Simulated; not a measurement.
Trial structure: [WCl5]+ (intended: SMILES [Cl][W+]([Cl])([Cl])([Cl])[Cl]), positions of W1 and Cl5 exchanged.

```xyz
6

W     -1.6185    -1.4731     0.0163
Cl     1.8372    -0.4012    -1.1186
Cl     0.8923    -0.9574     1.8108
Cl    -0.8917     0.9625    -1.8084
Cl    -0.0008    -0.0036    -0.0025
Cl    -0.2185     1.8728     1.1023
```
Charge +1, spin multiplicity 1.

Question: Where does a relaxation with PBE0/def2-TZVP with def2 ECPs, restricted take it?

Answer: After 19 energy evaluations the energy has fallen by 349.1 kcal/mol and it rearranges. Against the start: No longer counted as bonds: Cl3–Cl5 (2.24 → 3.41 Å), Cl4–Cl5 (2.23 → 3.41 Å), Cl5–Cl6 (2.19 → 3.54 Å). Newly counted as bonds: W1–Cl6 (3.79 → 2.19 Å). The end point (Cs): not proven a minimum (small imaginary modes left: 12i cm⁻¹).

Final geometry:
Bond lengths (Å): W1–Cl3 2.181, W1–Cl4 2.181, W1–Cl5 2.131, W1–Cl6 2.190, Cl2–Cl5 2.240; angles (°): Cl3–W1–Cl4 121.0, Cl3–W1–Cl5 104.4, Cl3–W1–Cl6 108.1, Cl4–W1–Cl5 104.6, Cl4–W1–Cl6 108.3, Cl5–W1–Cl6 110.1, W1–Cl5–Cl2 119.3.

Another start of this set ends 54.9 kcal/mol lower at this level (the intended structure, SMILES [Cl][W+]([Cl])([Cl])([Cl])[Cl]; D3h). Spin–orbit coupling is left out, which matters for heavy atoms. The multiplicity was held at 1; other spin states were not compared, and one may lie lower. Bonds are judged by distance (1.2 times the sum of covalent radii, 1.32 for bridging hydrogen, 1.5 where pieces are held stiffly; atoms across a flat four-ring of two O, N, S or halogen bridges, and doubly bridged s-block atoms, are not joined).
